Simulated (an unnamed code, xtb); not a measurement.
**Relative energy of two structures of CHBNaS**

Structure I is a doublet given by its coordinates and structure II is a doublet given by its coordinates. Both are isolated molecules in the gas phase, relaxed with BLYP-D3(BJ)/def2-SVP.

I (Å):

```xyz
5

C    -1.6345   -1.6622   -2.3461
B    -2.8541   -1.4237   -1.7508
Na   -1.0889    0.6686   -2.5559
S    -0.1374   -1.8015   -3.0731
H    -3.9256   -1.4001   -1.2322
```

Close contacts (Å): C1–B2 1.38, C1–Na3 2.40, C1–S4 1.67, B2–Na3 2.85, Na3–S4 2.70, B2–H5 1.19.

II (Å):

```xyz
5

C     1.3131    0.4601    0.0363
B     0.0060    1.0054    0.1535
Na   -0.1993   -1.4590    0.2187
S    -1.6947    1.0253    0.3185
H     2.3560    0.7748   -0.0708
```

Close contacts (Å): C1–B2 1.42, C1–Na3 2.45, B2–Na3 2.47, B2–S4 1.71, Na3–S4 2.90, C1–H5 1.09.

Task: Which of the two would you expect CCSD(T)/def2-SVP + ΔMP2/def2-TZVPP electronic energies to favour?

Result: Structure II; the calculation gives E(II) − E(I) = −69.6 kJ/mol.

How the difference moves with the method:

| level | geometry | E(II) − E(I) (kJ/mol) | departure from the last row (kJ/mol) | job, with rough time for the two |
| --- | --- | --- | --- | --- |
| BLYP-D3(BJ)/def2-SVP | BLYP-D3(BJ)/def2-SVP | −68.0 | +1.6 | optimisation, 1.7 min |
| HF/def2-SVP | BLYP-D3(BJ)/def2-SVP | −114.0 | −44.4 | part of the CCSD(T) run |
| MP2/def2-SVP | BLYP-D3(BJ)/def2-SVP | −72.9 | −3.3 | part of the CCSD(T) run |
| CCSD(T)/def2-SVP | BLYP-D3(BJ)/def2-SVP | −81.3 | −11.7 | single point |
| CCSD(T)/def2-SVP + ΔMP2/def2-TZVPP | BLYP-D3(BJ)/def2-SVP | −69.6 |  | single point, 57 s |

None of the levels shown reverses the order. The largest departure from CCSD(T)/def2-SVP + ΔMP2/def2-TZVPP is that of HF/def2-SVP, 44.4 kJ/mol. Levels run at GFN2-xTB geometries aren't shown. The last row adds to CCSD(T) the change of the MP2 difference between the two basis sets, here +11.7 kJ/mol.

With harmonic frequencies from BLYP-D3(BJ)/def2-SVP (ideal gas, rigid rotor, one conformer each, 298.15 K, 1 atm): on the last row, ΔE + ΔZPE = −67.2, ΔH = −67.5, ΔG = −66.8 kJ/mol.

Open shells are spin-unrestricted. The correlated steps freeze 8 core orbitals; the last core shell of Na is correlated, in a basis made for valence electrons. Run with the unnamed code; the last row on 1 thread of Arm Neoverse V1 on a shared host.

Cost: 14 timed runs behind this (inputs of 5 atoms), on one thread of Arm Neoverse V1. The machines were shared with other jobs. The unnamed code was a development build.
